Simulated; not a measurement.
Geometry optimisation, RKS PBE0-D4/def2-SVP.

Input:

```yaml
crystal:
  periodic: [false, false, false]
  atoms:
    - { symbol: "N", position_ang: [-1.346, 2.0343, -0.2679] }
    - { symbol: Si, position_ang: [-0.5201, 0.5796, 0.1532] }
    - { symbol: Al, position_ang: [1.5253, 1.1797, 1.1064] }
    - { symbol: O, position_ang: [-0.1845, -0.3402, -1.2719] }
    - { symbol: Sn, position_ang: [0.0439, -2.219, -0.6653] }
    - { symbol: H, position_ang: [-0.8297, 2.5739, -1.0176] }
    - { symbol: H, position_ang: [-2.2619, 1.7853, -0.7268] }
    - { symbol: H, position_ang: [-1.2831, -0.143, 1.1314] }
    - { symbol: H, position_ang: [1.906, 0.7398, 2.6537] }
    - { symbol: H, position_ang: [2.6196, 2.0231, 0.2978] }
    - { symbol: H, position_ang: [0.3428, -3.241, -2.0077] }
    - { symbol: H, position_ang: [-1.3621, -2.7765, 0.2129] }
    - { symbol: H, position_ang: [1.3703, -2.2309, 0.4166] }
basis:
  gaussian: { orbitals: def2-SVP }
hamiltonian:
  xc: pbe0
  dispersion: d4
relax:
  f_tol: 0.015
  max_steps: 40
```

Launched with:

```bash
$ dft run input.yaml --threads 2 --pin off --max-ram 3072MiB --backend cpu --events-out ev --progress --plain --runs-dir out
```

Where does it end, and by what steps?

The run ended unconverged. After 39 steps the energy has fallen by 0.689 eV; O4 moved furthest, 1.99 Å.

```json
{"step": "0", "energy less start (eV)": "0.0000", "largest force component (eV/Å)": "2.007", "accepted": "yes"}
{"step": "2", "energy less start (eV)": "-0.4806", "largest force component (eV/Å)": "0.946", "accepted": "yes"}
{"step": "4", "energy less start (eV)": "-0.5689", "largest force component (eV/Å)": "0.408", "accepted": "yes"}
{"step": "6", "energy less start (eV)": "-0.5783", "largest force component (eV/Å)": "0.232", "accepted": "yes"}
{"step": "8", "energy less start (eV)": "-0.5955", "largest force component (eV/Å)": "0.231", "accepted": "no"}
{"step": "10", "energy less start (eV)": "-0.6072", "largest force component (eV/Å)": "0.099", "accepted": "yes"}
{"step": "12", "energy less start (eV)": "-0.6107", "largest force component (eV/Å)": "0.187", "accepted": "yes"}
{"step": "14", "energy less start (eV)": "-0.6157", "largest force component (eV/Å)": "0.142", "accepted": "yes"}
{"step": "16", "energy less start (eV)": "-0.6244", "largest force component (eV/Å)": "0.233", "accepted": "yes"}
{"step": "18", "energy less start (eV)": "-0.6349", "largest force component (eV/Å)": "0.166", "accepted": "yes"}
{"step": "20", "energy less start (eV)": "-0.6404", "largest force component (eV/Å)": "0.144", "accepted": "yes"}
{"step": "22", "energy less start (eV)": "-0.6447", "largest force component (eV/Å)": "0.103", "accepted": "yes"}
{"step": "24", "energy less start (eV)": "-0.6524", "largest force component (eV/Å)": "0.108", "accepted": "yes"}
{"step": "26", "energy less start (eV)": "-0.6573", "largest force component (eV/Å)": "0.039", "accepted": "yes"}
{"step": "28", "energy less start (eV)": "-0.6607", "largest force component (eV/Å)": "0.144", "accepted": "yes"}
{"step": "30", "energy less start (eV)": "-0.6675", "largest force component (eV/Å)": "0.081", "accepted": "yes"}
{"step": "32", "energy less start (eV)": "-0.6740", "largest force component (eV/Å)": "0.126", "accepted": "yes"}
{"step": "34", "energy less start (eV)": "-0.6799", "largest force component (eV/Å)": "0.120", "accepted": "yes"}
{"step": "36", "energy less start (eV)": "-0.6777", "largest force component (eV/Å)": "0.373", "accepted": "no"}
{"step": "38", "energy less start (eV)": "-0.6891", "largest force component (eV/Å)": "0.155", "accepted": "yes"}
{"step": "39", "energy less start (eV)": "-0.6797", "largest force component (eV/Å)": "0.182", "accepted": "no"}
```

```xyz
13
Properties=species:S:1:pos:R:3
N -1.130 0.923 -0.687
Si -0.249 0.490 0.759
Al 1.655 1.927 1.325
O 0.513 -0.967 0.479
Sn -0.200 -2.244 -0.876
H -0.699 1.413 -1.463
H -2.128 1.101 -0.655
H -1.345 0.330 1.777
H 2.117 2.240 2.819
H 2.528 2.544 0.135
H 0.143 -1.652 -2.443
H -1.877 -2.474 -0.611
H 0.691 -3.667 -0.543
```

Run time: 4 min on 2 threads of Arm Neoverse V1, with other jobs on the host, peak memory 0.35 GiB.
